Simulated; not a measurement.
Results of a calculation; reference values are marked as such.
Excited configurations of neutral polonium: one electron is placed in a higher orbital outside [Hg] 6p3. The ground configuration is [Hg] 6p4. Level of theory: scalar-relativistic Kohn-Sham, SCAN, spin-polarised, spherical densities, finite nucleus; open shells are filled with parallel spins first (spin-orbit coupling, left out, can overturn this in heavy ions); meta-GGA in the generalised Kohn-Sham scheme; Fermi nuclear charge, rms radius 5.5628 fm (a radial shooting solver on a logarithmic mesh with Libxc functionals). Excitation = E - E(ground); binding = E(ion) - E, where the ion is the core of charge +1; n* = 1/sqrt(2 binding) in atomic units, and the quantum defect is n - n*.

| outer orbital | excitation (eV) | binding (eV) | n* | quantum defect | eigenvalue (eV) |
|---|---|---|---|---|---|
| 5f | 7.274 | 0.901 | 3.886 | 1.114 | -0.422 |
| 6d | 6.263 | 1.913 | 2.667 | 3.333 | -0.679 |
| 6f | 7.557 | 0.618 | 4.691 | 1.309 | -0.351 |
| 7p | 5.947 | 2.228 | 2.471 | 4.529 | -1.291 |
| 7d | 7.022 | 1.154 | 3.434 | 3.566 | -0.611 |
| 7f | 7.730 | 0.446 | 5.526 | 1.474 | -0.271 |

The Delta-SCF ionisation energy is 8.176 eV (NIST Atomic Spectra Database: 8.418 eV, measured). Self-interaction in the functional shifts the binding energies and quantum defects, so they are the method's values and not measured ones. Open shells are spherical and high-spin; term and fine-structure splittings are not resolved. Spin-orbit splitting is averaged out at the scalar-relativistic level.

Timing: 8 timed runs behind this took 0.49 to 0.57 s of wall time each (median 0.52 s), on one thread (processor not recorded).
